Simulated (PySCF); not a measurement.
Job file and geometry (Å, from GFN2-xTB) of an NMR shielding run on SMILES C#CCS[CH2][GaH2-][NH3+], C₄H₁₀GaNS, GIAO PBE0/pcSseg-1 NMR shielding, non-relativistic, gas phase in PySCF 2.14.0, density-fitted response routines; density fitting, a coarse starting grid and PySCF grid level 2 are the driver's defaults:

```
$ OMP_NUM_THREADS=1 python probes_run.py task.json out

{"job": {"kind": "nmr", "xc": "PBE0", "basis": "pcSseg-1"}, "charge": 0, "multiplicity": 1}
C     -1.976812     0.106434     1.382590
C     -2.298579     0.414068     0.258230
C     -2.429268     0.698461    -1.140354
S     -1.168506    -0.260665    -2.067039
C      0.359020     0.306840    -1.244222
Ga     0.501034     0.095980     0.777808
N      2.719251     0.063217     0.676349
H     -1.973642    -0.127071     2.414958
H     -2.275910     1.759782    -1.349645
H     -3.394526     0.370007    -1.528210
H      1.120599    -0.319801    -1.730839
H      0.537477     1.333040    -1.600971
H      0.474541    -1.297986     1.426897
H      0.543800     1.347279     1.678586
H      3.073484    -0.754474     0.182638
H      3.081265     0.032700     1.627638
H      3.099774     0.893681     0.225676
```

**Question.** What does the program print?

**Answer.** 
```
coarse grid: 64296 points
cycle   1  E = -2535.1702105609  dE =  5.446e-02  |g| = 9.773e-01  |ddm| = 3.873e+00
cycle   2  E = -2535.1413044579  dE =  2.891e-02  |g| = 1.077e+00  |ddm| = 1.271e+00
cycle   3  E = -2535.2619134330  dE = -1.206e-01  |g| = 1.277e-01  |ddm| = 7.006e-01
cycle   4  E = -2535.2635901073  dE = -1.677e-03  |g| = 8.542e-02  |ddm| = 1.646e-01
cycle   5  E = -2535.2653275278  dE = -1.737e-03  |g| = 1.835e-02  |ddm| = 7.611e-02
cycle   6  E = -2535.2654053773  dE = -7.785e-05  |g| = 4.943e-03  |ddm| = 1.976e-02
cycle   7  E = -2535.2654114607  dE = -6.083e-06  |g| = 1.213e-03  |ddm| = 5.861e-03
final grid: 134584 points
cycle   8  E = -2535.2654144265  dE =  2.670e-07  |g| = 1.718e-03  |ddm| = 4.194e-03
cycle   9  E = -2535.2654135426  dE =  8.839e-07  |g| = 2.567e-03  |ddm| = 4.443e-03
cycle  10  E = -2535.2654151266  dE = -1.584e-06  |g| = 2.093e-04  |ddm| = 2.575e-03
cycle  11  E = -2535.2654151362  dE = -9.599e-09  |g| = 5.711e-05  |ddm| = 2.030e-04
cycle  12  E = -2535.2654151370  dE = -7.954e-10  |g| = 1.040e-05  |ddm| = 5.732e-05
converged SCF energy = -2535.2654151370

GIAO shielding tensors (ppm)
atom      isotropic    diamagn.    paramagn.     s11        s22        s33       span
  0 C      103.527     257.201    -153.674     24.203     41.613    244.767    220.565
  1 C       83.821     266.492    -182.671    -18.790      2.318    267.936    286.725
  2 C      160.171     255.975     -95.804    143.710    164.341    172.462     28.752
  3 S      434.447    1056.600    -622.153    254.280    372.026    677.035    422.754
  4 C      167.410     254.562     -87.152    146.433    165.399    190.397     43.964
  5 Ga    1504.849    2638.834   -1133.984   1398.822   1493.301   1622.425    223.603
  6 N      231.590     317.105     -85.515    224.677    229.262    240.831     16.154
  7 H       29.763      32.543      -2.780     23.252     26.993     39.045     15.792
  8 H       28.375      30.244      -1.868     22.906     26.761     35.459     12.553
  9 H       28.799      28.021       0.778     22.949     26.303     37.147     14.198
 10 H       30.649      33.162      -2.512     24.674     30.306     36.969     12.295
 11 H       29.517      32.520      -3.002     22.707     29.396     36.449     13.742
 12 H       27.009      31.321      -4.313     19.305     24.913     36.808     17.503
 13 H       27.100      31.522      -4.423     19.164     24.878     37.256     18.092
 14 H       30.333      30.225       0.108     24.267     27.012     39.721     15.455
 15 H       30.108      29.155       0.953     23.445     26.227     40.653     17.208
 16 H       30.314      30.076       0.238     24.170     27.417     39.356     15.186
```

Relativistic effects, spin–orbit coupling among them, are left out; they matter for Ga and for the light atoms bonded to it.

Size and cost of the density-fitted run: 200 basis functions, 53 s wall time on 1 thread of an Arm Neoverse V2, shared host; peak memory 0.84 GiB.
